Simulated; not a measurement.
Start from `C=C(F)[SiH3]` and change one atom or group to get `C=C(F)CCl`.

PBE0-D4/def2-TZVP geometries, multiplicity 1. Each molecule was computed in one conformer, which needn't be the lowest.

```
                                                                                  property  `C=C(F)[SiH3]`
                                        size of the dipole moment (ωB97M-V/def2-TZVPP) / D            1.33
                                                   HOMO–LUMO gap (ωB97M-V/def2-TZVPP) / eV           11.77
                                                       HOMO–LUMO gap (PBE/def2-TZVPP) / eV            5.20
ideal-gas entropy at 298 K and 1 bar (rigid rotor, harmonic PBE0-D4/def2-TZVP) / J/(mol·K)             307
                                          size of the dipole moment (B3LYP/def2-TZVPP) / D            1.33
                                                        LUMO energy (PBE0/def2-TZVPP) / eV           -0.42
```

Task: What does the change do to each property? (An estimate is asked.)

Result: Computed: 
| property | `C=C(F)CCl` | shift |
| --- | --- | --- |
| size of the dipole moment (ωB97M-V/def2-TZVPP) / D | 2.31 | 0.98 |
| HOMO–LUMO gap (ωB97M-V/def2-TZVPP) / eV | 11.73 | -0.04 |
| HOMO–LUMO gap (PBE/def2-TZVPP) / eV | 5.08 | -0.12 |
| ideal-gas entropy at 298 K and 1 bar (rigid rotor, harmonic PBE0-D4/def2-TZVP) / J/(mol·K) | 315 | 8 |
| size of the dipole moment (B3LYP/def2-TZVPP) / D | 2.33 | 1.00 |
| LUMO energy (PBE0/def2-TZVPP) / eV | -0.54 | -0.12 |

With PBE0 the HOMO falls by 0.05 eV and the LUMO falls by 0.12 eV, so the gap narrows by about 0.07 eV. PBE moves the HOMO by -0.04 eV and ωB97M-V by -0.03 eV. Dipoles are sizes alone; their direction can turn.

B3LYP here is the variant with VWN-RPA as its local correlation; programs differ in this.

Positive LUMOs are unbound, so they and the gaps depend on the basis.

Wall times of runs on species here (9 atoms): PBE0-D4/def2-TZVPP single point (2 runs), 2.3 to 12 s each; B97M-V/def2-TZVPP single point (2 runs), 7.5 to 29 s each; wB97M-V/def2-TZVPP single point (2 runs), 9.5 to 31 s each; PBE0-D4/def2-TZVP relaxation (2 runs), 22 s to 2.5 min each; PBE0-D4/def2-TZVP vibrational analysis (2 runs), 94 s to 6.2 min each. They ran on 2 threads of Arm Neoverse V2 or Intel Xeon at 2.5 GHz. The hosts were shared, and the program was a development build.
